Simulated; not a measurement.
`CSBO` + `OB(O)CF` → `CSB(O)F` + `CB(O)O`  (redistribution)

Gas-phase electronic energies from the program, PBE0-D4/def2-TZVP geometries. CCSD(T)/CBS adds triple-zeta CCSD(T) − MP2 to the extrapolated MP2 energy (def2 sets, frozen cores). This one scheme is used for every species. Functionals use def2-TZVPP. HSE06 is defined as in plane-wave codes. Each species was taken in one conformer, which may not be the lowest.

```json
{"level": "LDA (SPW92)", "ΔE (kJ/mol)": "-243.5", "difference from CCSD(T)/CBS": "4.2"}
{"level": "BHLYP-D4", "ΔE (kJ/mol)": "-247.3", "difference from CCSD(T)/CBS": "0.4"}
{"level": "ωB97M-V", "ΔE (kJ/mol)": "-245.2", "difference from CCSD(T)/CBS": "2.5"}
{"level": "PBE-QIDH", "ΔE (kJ/mol)": "-250.4", "difference from CCSD(T)/CBS": "-2.7"}
{"level": "r2SCAN", "ΔE (kJ/mol)": "-248.4", "difference from CCSD(T)/CBS": "-0.7"}
{"level": "HSE06", "ΔE (kJ/mol)": "-241.4", "difference from CCSD(T)/CBS": "6.3"}
{"level": "BHLYP", "ΔE (kJ/mol)": "-246.0", "difference from CCSD(T)/CBS": "1.7"}
{"level": "MP2/def2-SVP", "ΔE (kJ/mol)": "-262.1", "difference from CCSD(T)/CBS": "-14.4"}
{"level": "SCS-MP2/def2-QZVPP", "ΔE (kJ/mol)": "-248.9", "difference from CCSD(T)/CBS": "-1.2"}
{"level": "CCSD/CBS(def2)", "ΔE (kJ/mol)": "-248.4", "difference from CCSD(T)/CBS": "-0.7"}
{"level": "CCSD(T)/CBS", "ΔE (kJ/mol)": "-247.7", "difference from CCSD(T)/CBS": "0"}
```

(1) What do rigid-rotor, harmonic-oscillator terms from PBE0-D4/def2-TZVP frequencies (298.15 K, 1 bar) make of the CCSD(T)/CBS value? (Estimate.)

Largest T1 diagnostic among the species: 0.013.

## Answers

(1) Computed: ΔZPE = +2.4 kJ/mol, ΔH = -244.9 kJ/mol, ΔS = 2 J/(mol·K), ΔG = -245.6 kJ/mol. Modes under 50 cm⁻¹ make the entropy rough.

At CCSD(T), def2-SVP lies −3.7 kJ/mol from the extrapolated value and def2-TZVPP +0.3 kJ/mol. From PBE to PBE0 (25 % exact exchange), in def2-TZVPP and without D4, ΔE moves by −6.5 kJ/mol. Leaving LDA and LC-ωPBE aside and taking each functional with its dispersion term where it has one, the values, not all of them listed here, spread over 18.5 kJ/mol, from B97M-V to revPBE-D4. LDA lies −8.5 kJ/mol from PBE without D4.

CCSD(T)/CBS has its own doubt, a few kJ/mol and more with outer-core shells, so smaller differences from it don't rank the levels.

Wall times of runs on species here (9 atoms): revPBE-D4/def2-TZVPP single point (4 runs), 1.8 to 2.7 s each; PBE-D4/def2-TZVPP single point (4 runs), 2.3 to 3.4 s each; CCSD(T)/def2-SVP single point (4 runs), 2.2 to 7 s each; B97M-V/def2-TZVPP single point (4 runs), 8.5 to 14 s each; PBE0-D4/def2-TZVP relaxation (4 runs), 29 to 83 s each; PBE0-D4/def2-TZVP vibrational analysis (4 runs), 1.7 to 3.3 min each. They ran on 2 threads of Arm Neoverse V1 or Arm Neoverse V2 (where recorded). Some hosts were shared, so the times are rough. The program was a development build.
